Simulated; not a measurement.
Computed with an electronic-structure code on PBE0-D4/def2-TZVP structures; ΔE is electronic, products minus reactants. CBS: MP2 limit from def2 TZ/QZ plus the TZ coupled-cluster correction, frozen cores. DFT in def2-TZVPP. B3LYP here is the variant with VWN-RPA as its local correlation; programs differ in this. Elements past krypton have def2 core potentials. For In, Se outer-core shells are correlated without core-valence functions, which leaves a few kJ/mol of doubt a bond. Scalar relativity is left out up to krypton. One conformer a species, not always the lowest.

Consider the formal exchange of groups at the Se–Si bond: `C[Si]1([SeH])CO1` + `[F][InH2]` → `[F][InH][SeH]` + `C[SiH]1CO1`.

**Question.** Is it downhill or uphill in electronic energy at CCSD(T)/CBS, and by how much? (Estimate.)

**Answer.** The calculation gave: Downhill: ΔE = -0.43 eV.

**Question.** What do these levels give: PBE-D4, ωB97X-V, PBE0, B3LYP, HF/def2-TZVPP, HF/def2-QZVPP? (An estimate is asked.)

**Answer.** The calculation gave: PBE-D4 -0.36, ωB97X-V -0.39, PBE0 -0.42, B3LYP -0.48, HF/def2-TZVPP -0.53, HF/def2-QZVPP -0.53 eV.

Largest T1 diagnostic among the species: 0.016.

The D4 term adds +0.08 eV with B3LYP and +0.04 eV with PBE0; it sums over pairs of atoms, weighted by their polarisabilities, and B3LYP, whose exchange is more repulsive, gets the larger term. In def2-TZVPP, CCSD(T) changes the Hartree–Fock value by +0.14 eV (the triples alone add +0.02 eV) and MP2 changes it by +0.14 eV.

Wall-clock times of runs on species here (4 to 11 atoms): PBE-D4/def2-TZVPP single point (4 runs), 0.9 to 14 s each on 2 to 4 threads; PBE0-D4/def2-TZVP vibrational analysis (3 runs), 18 s to 2.3 min each on 2 threads. They ran on various AMD EPYC, Arm Neoverse and Intel Xeon processors (where recorded). Some hosts were shared with other jobs. The program was a development build.
